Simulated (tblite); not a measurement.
Species: C₄H₉ClO₂Si₂.
Numbering: `[CH3:1][C:2](=[O:3])[C@@H:4]1[CH2:5][Si@H:6]([Cl:7])[O:8][SiH2:9]1` (hydrogens: H10, H11, H12 on C1; H13 on C4; H14, H15 on C5; H16 on Si6; H17, H18 on Si9)

Structure used (GFN2-xTB), in Å, numbered top down from 1:
```xyz
18
C4H9ClO2Si2 angstrom
C     -2.6544    0.4436   -0.5737
C     -1.4254    0.2255    0.2801
O     -1.3961    0.5171    1.4527
C     -0.2508   -0.3249   -0.4579
C      0.7574   -1.0461    0.4492
Si     2.5045   -0.7824   -0.2587
Cl     3.8836   -0.2917    1.0931
O      2.2008    0.5433   -1.1834
Si     0.6897    1.1411   -1.3014
H     -3.3577    1.0927   -0.0586
H     -3.1345   -0.5178   -0.7496
H     -2.3818    0.8733   -1.5342
H     -0.5992   -0.9958   -1.2466
H      0.4789   -2.0942    0.5631
H      0.6841   -0.6000    1.4462
H      2.9940   -1.7932   -1.1834
H      0.3796    1.2279   -2.7221
H      0.6184    2.3880   -0.5561
```

All values are computed: GFN2-xTB (tblite) harmonic vibrations without scaling, gas phase. This tight-binding method is rough: wavenumbers can miss measured ones by several per cent, in bad cases by 10 to 20. Modes of hydrogen on silicon can be 10 to 20 % off. One conformer, not necessarily the lowest.

Harmonic wavenumbers (cm⁻¹): 40.4, 61.2, 81.6, 104.7, 127.0, 159.8, 215.7, 245.2, 293.9, 338.3, 433.8, 487.8, 533.2, 545.0, 572.0, 593.0, 594.5, 645.9, 664.2, 686.5, 749.1, 773.6, 795.2, 795.6, 915.1, 941.5, 966.6, 985.0, 1057.5, 1072.8, 1135.0, 1167.0, 1234.7, 1303.1, 1367.9, 1457.6, 1466.4, 1467.7, 1747.4, 2317.9, 2322.9, 2349.4, 2941.5, 2946.6, 2987.6, 3018.1, 3036.6, 3052.8.

A = 2036, B = 583.3, C = 512.6 MHz; mass 179.983 u (most abundant isotopes); point group C1, symmetry number 1.

What is the zero-point energy?

½Σν̃ = 26898 cm⁻¹ = 321.77 kJ/mol.

What is S at 200 K and 1 bar for an ideal gas of classical rigid rotors and harmonic oscillators?

Translation 165.32, rotation 123.25, vibration 99.57: S = 388.1 J/(mol K).

And Cp and H(200 K) − H(0)?

Cp = 135.95 J/(mol K), of which vibrations give 102.69 (their classical limit is 48 R = 399.1); H(200 K) − H(0) = 17.24 kJ/mol without the zero-point energy, 10.59 from vibrations.

How do the functions run with temperature in this model?

| T (K) | S (J/(mol K)) | Cp (J/(mol K)) | H − H(0) (kJ/mol) | G − H(0) (kJ/mol) | ln q(vib) |
| --- | --- | --- | --- | --- | --- |
| 50 | 260.9 | 62.6 | 2.27 | -10.77 | 0.75 |
| 100 | 312.6 | 88.2 | 6.08 | -25.19 | 2.36 |
| 298.15 | 451.3 | 182.9 | 32.93 | -101.63 | 8.70 |
| 373.15 | 495.8 | 213.8 | 47.84 | -137.17 | 11.01 |
| 500 | 564.5 | 255.4 | 77.73 | -204.50 | 14.82 |
| 750 | 679.3 | 310.0 | 148.99 | -360.48 | 21.81 |
| 1000 | 773.6 | 344.5 | 231.11 | -542.44 | 28.10 |

q(vib) and H(0) count from the zero-point level.

Which modes carry the vibrational entropy at 200 K?

40.4 cm⁻¹: 18.62; 61.2 cm⁻¹: 15.20; 81.6 cm⁻¹: 12.86; 104.7 cm⁻¹: 10.86; 127.0 cm⁻¹: 9.35; 159.8 cm⁻¹: 7.60 J/(mol K); the other 42 give 25.07 together.

Blend soft modes into free rotors: weight 1/[1 + (100 cm⁻¹/ν̃)⁴] for the oscillator and the rest for a rotor with moment μB/(μ + B), μ = h/(8π²ν), B = 10⁻⁴⁴ kg m². What vibrational entropy results?

91.33 J/(mol K) in place of 99.57, which changes −T·S at 200 K by +1.65 kJ/mol.

What must be added to the electronic energy to get the Gibbs energy at 200 K and 1 bar?

ZPE + [H(200 K) − H(0)] − T·S = 321.77 + 17.24 − 77.63 = 261.38 kJ/mol.

Hindered rotation and anharmonicity are outside this model. Other conformers, if any are populated, would add a mixing term that is left out. The structure is chiral; the term R ln 2 for an equal mix with its mirror image is left out.

The GFN2-xTB harmonic vibrations run behind this (18 atoms in its input) took 0.98 s (wall time) on one thread of Arm Neoverse V1. The host was shared with other jobs, which can slow a run.
